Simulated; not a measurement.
CH2F4Ge (`[F][GeH2][C](F)(F)F`). The species carries charge 0 and has multiplicity 1.

```tsv
atom	x (Å)	y (Å)	z (Å)
F1	0.219	1.934	-0.980
Ge2	-0.467	0.352	-0.813
C3	0.420	-0.433	0.807
F4	1.747	-0.528	0.664
F5	-0.049	-1.675	1.029
F6	0.185	0.285	1.912
H7	-0.089	-0.453	-2.058
H8	-1.966	0.518	-0.561
```

Problem. List the harmonic frequencies (cm⁻¹, unscaled) at PBE0-D4/def2-TZVP. (Best estimate.)

Solution. The calculation gave: 39, 119, 201, 254, 314, 478, 527, 562, 645, 711, 742, 774, 851, 1140, 1165, 1211, 2195, 2213.

Problem. Is this a minimum?

Solution. Yes, all 18 modes are real.

Problem. Give the ideal-gas thermochemistry at 298.15 K and 1 bar (rigid rotor, harmonic oscillator; point group Cs, symmetry number 1).

Solution. Zero-point energy 84.6 kJ/mol; H(298) − E = 105.5 kJ/mol; entropy 360.1 J/(mol·K), of which translation 172.4, rotation 117.0, vibration 70.7; G(298) − E = -1.9 kJ/mol. Modes under 100 cm⁻¹ are hindered rotations or soft bends, so the harmonic entropy is rough.

Wall times of runs on this molecule (8 atoms): PBE0-D4/def2-TZVP relaxation, 29 s; PBE0-D4/def2-TZVP vibrational analysis, 2.3 min. They ran on 4 threads of Arm Neoverse V1. The hosts were shared, and the program was a development build.
